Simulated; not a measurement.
A nudged elastic band was laid between two geometries of C3H7AlFNO (14 atoms, charge 0, multiplicity 1).

The calculation used RKS PBE/STO-3G.

- movable images: 9
- climbing image: yes
- spring: 5.0 eV/Å²
- optimiser: quadratic models (default)
- start path: through a guess of the saddle point
- force threshold: 0.05 eV/Å
- iteration limit: 47
- end points: relaxed

First end point:

```xyz
14
Properties=species:S:1:pos:R:3
C -0.374 -1.142 1.423
C 0.238 -0.975 -0.020
F 1.613 -1.297 -0.011
N 0.043 0.438 -0.551
Al 0.868 1.875 0.130
C -0.737 0.456 -1.773
O -1.257 -0.563 -2.313
H -0.232 -2.181 1.775
H -1.458 -0.922 1.396
H 0.117 -0.455 2.138
H -0.333 -1.614 -0.765
H 1.683 1.670 1.381
H 0.641 3.166 -0.614
H -0.824 1.516 -2.167
```

Last end point:

```xyz
14
Properties=species:S:1:pos:R:3
C -0.364 -1.250 1.407
C 0.072 -0.696 0.017
F 1.550 -0.341 0.144
N -0.455 0.627 -0.384
Al 1.137 1.507 0.096
C -1.025 0.560 -1.724
O -1.319 -0.514 -2.328
H 0.239 -2.137 1.681
H -1.427 -1.550 1.340
H -0.261 -0.475 2.190
H -0.072 -1.449 -0.816
H 1.229 1.925 1.542
H 1.905 2.159 -1.026
H -1.223 1.605 -2.112
```

What changes between the two ends?

Bonds formed: F3–Al5.

What energy profile does the band end with?

It converged. The highest image is number 3 of 0 to 10, 0.029 eV above the first end and 0.927 eV above the last; the last end lies 0.898 eV below the first. A vibrational analysis at the climbing image gives one clearly imaginary mode, 148i cm⁻¹: a first-order saddle point. Limits of this set-up: minimal basis.

```
image  path coordinate (Å)  energy (eV)  F3–Al5 (Å)
    0                 0.00        0.000        3.26
    1                 0.27        0.003        3.17
    2                 0.55        0.016        3.01
    3                 0.82        0.029        2.79
    4                 1.13       -0.036        2.48
    5                 1.44       -0.295        2.17
    6                 1.74       -0.562        1.99
    7                 2.05       -0.734        1.93
    8                 2.36       -0.842        1.91
    9                 2.66       -0.889        1.90
   10                 2.97       -0.898        1.89
```

What is the geometry of the highest image?


```xyz
14
Properties=species:S:1:pos:R:3:forces:R:3
C -0.416 -1.205 1.412 0.00 0.00 0.00
C 0.231 -0.883 0.014 0.00 0.00 0.00
F 1.651 -0.911 0.105 0.00 0.00 0.00
N -0.122 0.501 -0.489 0.01 0.00 0.00
Al 0.985 1.803 0.072 -0.01 0.01 0.01
C -0.858 0.482 -1.737 0.00 -0.02 0.00
O -1.317 -0.561 -2.287 0.00 0.02 0.00
H -0.140 -2.227 1.733 0.01 0.00 0.00
H -1.517 -1.143 1.329 0.00 -0.01 0.00
H -0.070 -0.484 2.176 0.00 0.00 0.00
H -0.162 -1.600 -0.772 0.00 0.00 0.00
H 1.707 1.610 1.381 0.00 0.00 0.00
H 0.995 3.052 -0.773 0.01 -0.01 -0.01
H -0.979 1.536 -2.135 0.00 0.00 0.00
```

What are the harmonic wavenumbers there?

148i, 78, 131, 171, 192, 239, 295, 349, 458, 506, 556, 634, 672, 757, 900, 919, 951, 1015, 1130, 1151, 1198, 1205, 1333, 1425, 1436, 1500, 1627, 1632, 1782, 2431, 2488, 3079, 3111, 3246, 3418, 3422 cm⁻¹.

Run time: 8.3 min on 1 thread of Arm Neoverse V1 (shared host), peak memory 0.11 GiB.
